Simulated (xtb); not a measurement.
CHN, charge +1, doublet, geometry from GFN2-xTB (a state made from the parent by changing its charge; the spin is typed, not shown lowest), atoms displaced at random by about 0.06 Å a coordinate; GFN2-xTB in xtb.

This input is right and runs as meant.

The xtb input:
```
$ xtb mol.xyz --gfn 2 --chrg 1 --uhf 1 --ohess --json

# file mol.xyz
3

C      0.00170669    -0.14820502    -0.75924306
N      0.06395147     0.01651264     0.42423284
H     -0.03592445    -0.03530996     1.43443202
```

It converges to -4.85495 Eh.

Edit:
```diff
-$ xtb mol.xyz --gfn 2 --chrg 1 --uhf 1 --ohess --json
+$ xtb mol.xyz --gfn 2 --chrg 1 --uhf 1 --ohess --alpb waetr --json
```

Problem. Predict the outcome of the edited job.

Solution. The solvent name is misspelt. The program stops before any SCF cycle: `-1- solv_model_loadInternalParam: solvent: 'waetr' is not parametrized`.

Edit:
```diff
-$ xtb mol.xyz --gfn 2 --chrg 1 --uhf 1 --ohess --json
+$ xtb mol.xyz --gfn 2 --chrg 1 --uhf 1 --ohess --solvent --json
```

Problem. What happens when this is run?

Solution. An option is misspelt. The program ignores the option; the run is otherwise unchanged.

Edit:
```diff
-$ xtb mol.xyz --gfn 2 --chrg 1 --uhf 1 --ohess --json
+$ xtb mol.xyz --gfn 3 --chrg 1 --uhf 1 --ohess --json
```

Problem. What does the program do after this edit?

Solution. --gfn 3 names no method. The program accepts it and gives the same energy as the correct input, -4.85495 Eh, so here the slip does no harm.
